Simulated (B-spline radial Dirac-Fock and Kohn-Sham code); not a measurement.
X-ray scattering factor of Rf

System: the free rutherfordium atom, [Rn] 5f14 6d4 (not the ground configuration).

Input of the calculation (task.json; shells as n, l, electrons):

```json
{"items": [{
  "Z": 104,
  "q": 0,
  "cfg": [[1, 0, 2], [2, 0, 2], [2, 1, 6], [3, 0, 2], [3, 1, 6], [3, 2, 10], [4, 0, 2], [4, 1, 6], [4, 2, 10], [4, 3, 14], [5, 0, 2], [5, 1, 6], [5, 2, 10], [5, 3, 14], [6, 0, 2], [6, 1, 6], [6, 2, 4]],
  "A": 267,
  "rrms": 5.9532,
  "do": ["scatter"],
  "s": [0.0, 0.05, 0.1, 0.15, 0.2, 0.25, 0.3, 0.35, 0.4, 0.45, 0.5, 0.6, 0.7, 0.8, 0.9, 1.0, 1.1, 1.2, 1.4, 1.6, 1.8, 2.0, 2.5, 3.0, 3.5, 4.0, 5.0, 6.0],
  "pz": [0, 0.1, 0.15, 0.21, 0.31, 0.46, 0.67, 0.98, 1.4, 2.1, 3.1, 4.5, 6.6, 9.6, 14.0, 21.0, 30.0, 44.0, 65.0, 95.0, 140.0],
  "hv_scatter": [1000, 5000, 20000, 30000, 50000, 200000, 500000, 1000000]
}]}
```

Run with: `python xray_run.py task.json out`

Level of theory: Dirac-Fock densities; a radial finite-basis atomic code. f₀ is the Fourier transform of the spherical electron density, S the Waller-Hartree incoherent function, and s = sin θ/λ.

| s (Å⁻¹) | f₀ | S |
| --- | --- | --- |
| 0 | 104.000 | 0.000 |
| 0.05 | 102.449 | 1.999 |
| 0.1 | 98.777 | 5.596 |
| 0.15 | 94.254 | 9.032 |
| 0.2 | 89.411 | 12.295 |
| 0.25 | 84.490 | 15.372 |
| 0.3 | 79.672 | 18.241 |
| 0.35 | 75.090 | 20.939 |
| 0.4 | 70.825 | 23.502 |
| 0.45 | 66.909 | 25.941 |
| 0.5 | 63.339 | 28.258 |
| 0.6 | 57.152 | 32.571 |
| 0.7 | 52.029 | 36.541 |
| 0.8 | 47.743 | 40.217 |
| 0.9 | 44.110 | 43.608 |
| 1 | 40.990 | 46.748 |
| 1.1 | 38.265 | 49.681 |
| 1.2 | 35.841 | 52.431 |
| 1.4 | 31.619 | 57.335 |
| 1.6 | 27.954 | 61.371 |
| 1.8 | 24.718 | 64.650 |
| 2 | 21.910 | 67.418 |
| 2.5 | 16.857 | 73.228 |
| 3 | 14.059 | 78.161 |
| 3.5 | 12.326 | 82.260 |
| 4 | 10.872 | 85.486 |
| 5 | 8.223 | 89.975 |
| 6 | 6.349 | 93.006 |

f₀ starts at the number of electrons, 104, and has fallen to half at s ≈ 0.70 Å⁻¹. The sum of ⟨r²⟩ over the electrons is 90.85 bohr². It fixes the forward electron scattering factor, f_e(0) = (a₀/3)Σ⟨r²⟩ = 16.026 Å.
